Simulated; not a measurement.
A first, cheap relaxation of C2H7ClGe, SMILES `[CH3][GeH2][CH2]Cl`.

```yaml
crystal:
  periodic: [false, false, false]
  atoms:
    - {symbol: C, position_ang: [-1.532400, 0.304500, 0.188300]}
    - {symbol: Ge, position_ang: [0.267800, 0.148200, 0.733000]}
    - {symbol: C, position_ang: [1.278600, -0.612600, -0.734400]}
    - {symbol: Cl, position_ang: [1.369000, 0.504500, -2.114800]}
    - {symbol: H, position_ang: [-2.173000, 0.763100, 0.995600]}
    - {symbol: H, position_ang: [-1.989300, -0.626600, -0.107400]}
    - {symbol: H, position_ang: [-1.606500, 1.035500, -0.691500]}
    - {symbol: H, position_ang: [0.376900, -0.773900, 1.955900]}
    - {symbol: H, position_ang: [0.854800, 1.555200, 1.152700]}
    - {symbol: H, position_ang: [2.359300, -0.767400, -0.360700]}
    - {symbol: H, position_ang: [0.860100, -1.587500, -0.996100]}
basis:
  gaussian: {orbitals: def2-SVP}
hamiltonian: {xc: pbe, dispersion: d4}
relax: {f_tol: 0.03, max_steps: 200}
```

```sh
$ dft run in.yaml --threads 4 --pin off --events-out ev --progress --plain --max-ram 10444MiB
```

It prints (some lines left out):

```
Functional definition: PBE
mean field -71199.25490787 eV, -2616.5243572758 hartree, gradient 2.7e-5 eV, S^2 0.000000; 0 other end points of the search recorded, 0 dependent functions left out
relax step   1: F+E_penalty+E_count = -71199.48595601 eV  Δ(F+E_penalty+E_count) = +0.000e0 eV  max|allowed force component| = 2.279e0 eV/Å  Δτ_max = 0.0000 Å  (27 SCF iters, accepted)
mean field -71199.44231594 eV, -2616.5312443955 hartree, gradient 9.5e-6 eV, S^2 0.000000; 0 other end points of the search recorded, 0 dependent functions left out
relax step   2: F+E_penalty+E_count = -71199.67104143 eV  Δ(F+E_penalty+E_count) = -1.851e-1 eV  max|allowed force component| = 6.588e-1 eV/Å  Δτ_max = 0.0871 Å  (28 SCF iters, accepted)
mean field -71199.46768944 eV, -2616.5321768544 hartree, gradient 1.4e-5 eV, S^2 0.000000; 0 other end points of the search recorded, 0 dependent functions left out
relax step   3: F+E_penalty+E_count = -71199.69612431 eV  Δ(F+E_penalty+E_count) = -2.508e-2 eV  max|allowed force component| = 1.474e-1 eV/Å  Δτ_max = 0.0485 Å  (30 SCF iters, accepted)
mean field -71199.47043413 eV, -2616.5322777198 hartree, gradient 1.4e-5 eV, S^2 0.000000; 0 other end points of the search recorded, 0 dependent functions left out
relax step   4: F+E_penalty+E_count = -71199.69935160 eV  Δ(F+E_penalty+E_count) = -3.227e-3 eV  max|allowed force component| = 5.785e-2 eV/Å  Δτ_max = 0.0308 Å  (28 SCF iters, accepted)
mean field -71199.47069601 eV, -2616.5322873437 hartree, gradient 1.4e-5 eV, S^2 0.000000; 0 other end points of the search recorded, 0 dependent functions left out
relax step   5: F+E_penalty+E_count = -71199.69998536 eV  Δ(F+E_penalty+E_count) = -6.338e-4 eV  max|allowed force component| = 4.366e-2 eV/Å  Δτ_max = 0.0239 Å  (29 SCF iters, accepted)
mean field -71199.47090494 eV, -2616.5322950218 hartree, gradient 1.4e-5 eV, S^2 0.000000; 0 other end points of the search recorded, 0 dependent functions left out
relax step   6: F+E_penalty+E_count = -71199.70035775 eV  Δ(F+E_penalty+E_count) = -3.724e-4 eV  max|allowed force component| = 2.502e-2 eV/Å  Δτ_max = 0.0342 Å  (29 SCF iters, accepted)
mean field -71199.47090494 eV, -2616.5322950218 hartree, gradient 1.5e-5 eV, S^2 0.000000; 1 other end points of the search recorded, 0 dependent functions left out
Total energy: -71199.70039470 eV, -2616.5407286149 hartree
Atom 0 at    -1.580042     0.366250     0.170962 Å, force    -0.000394     0.022243    -0.009766 eV/Å
Atom 1 at     0.264909     0.132390     0.794171 Å, force    -0.000527    -0.009446     0.010582 eV/Å
Atom 2 at     1.343612    -0.603674    -0.701418 Å, force     0.005480     0.025022    -0.001547 eV/Å
Atom 3 at     1.210942     0.481946    -2.140538 Å, force     0.002837    -0.002991     0.000164 eV/Å
Atom 4 at    -2.190752     0.895986     0.927867 Å, force     0.008837    -0.009206    -0.013313 eV/Å
Atom 5 at    -2.043412    -0.618256    -0.036310 Å, force     0.001009     0.005868     0.003399 eV/Å
Atom 6 at    -1.567843     0.958651    -0.765036 Å, force    -0.006630    -0.012569     0.014631 eV/Å
Atom 7 at     0.339829    -0.867683     1.985885 Å, force     0.003616    -0.003384     0.004116 eV/Å
Atom 8 at     0.892846     1.486142     1.221977 Å, force    -0.003385    -0.004908    -0.008938 eV/Å
Atom 9 at     2.415546    -0.683191    -0.435474 Å, force    -0.011587    -0.004841     0.000324 eV/Å
Atom 10 at     0.979666    -1.605562    -1.001486 Å, force     0.000743    -0.005788     0.000347 eV/Å
Dipole moment:    -0.082488    -0.198858     0.178489 e Å
```

It took 9 s on 4 threads of an Arm Neoverse V1 on a shared host, with 0.17 GiB of host memory at the peak.
